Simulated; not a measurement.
The cluster C₈S⁺, relaxed as a doublet with UKS PBE0-D4/def2-SVP, starting from the GFN1-xTB geometry. Force threshold 0.02 eV/Å.

The charge 1 doublet is spin-contaminated (final ⟨S²⟩ up to 1.40, 0.75 for a pure state). Another isomer (doublet) lies 4.68 eV lower at PBE0-D4/def2-TZVP; other spin states weren't run for this one.

Start:

```xyz
9

S    -2.730   -0.814   -1.119
C     3.963    0.592    2.897
C     0.763    0.107    0.968
C     1.781    0.431    1.648
C    -0.308   -0.161    0.283
C    -1.356   -0.431   -0.358
C    -2.520   -0.368   -2.745
C     2.839    0.744    2.348
C    -2.433   -0.101   -3.922
```

```tsv
step	energy (eV)	largest force component (eV/Å)	SCF passes
1	-19085.1125	1.788	79
2	-19085.1768	0.636	51
3	-19085.1853	0.380	49
4	-19085.1925	0.664	58
5 (rejected)	-19085.1895	0.916	52
6	-19085.2092	0.086	49
7	-19085.2129	0.103	46
8	-19085.2131	0.094	47
9 (rejected)	-19085.2123	0.107	48
10	-19085.2140	0.027	48
11	-19085.2141	0.017	48
```

Force components are those of the run's own axes.

End:

```xyz
9

S    -2.7277   -0.7710   -1.1348
C     4.0174    0.7437    2.9568
C     0.7585    0.1055    0.9803
C     1.7997    0.3539    1.6748
C    -0.3029   -0.1479    0.2733
C    -1.3245   -0.3862   -0.4264
C    -2.5315   -0.3543   -2.7506
C     2.8497    0.6174    2.3845
C    -2.5387   -0.1612   -3.9579
```

By distances, no bond broke or formed. The bond that changes most is C2–C8, from 1.26 to 1.31 Å (atoms count from 1).

No frequencies were taken in this run, so the end may be a saddle point.

Run time 27 s (4 threads of Arm Neoverse V2 on a shared host).
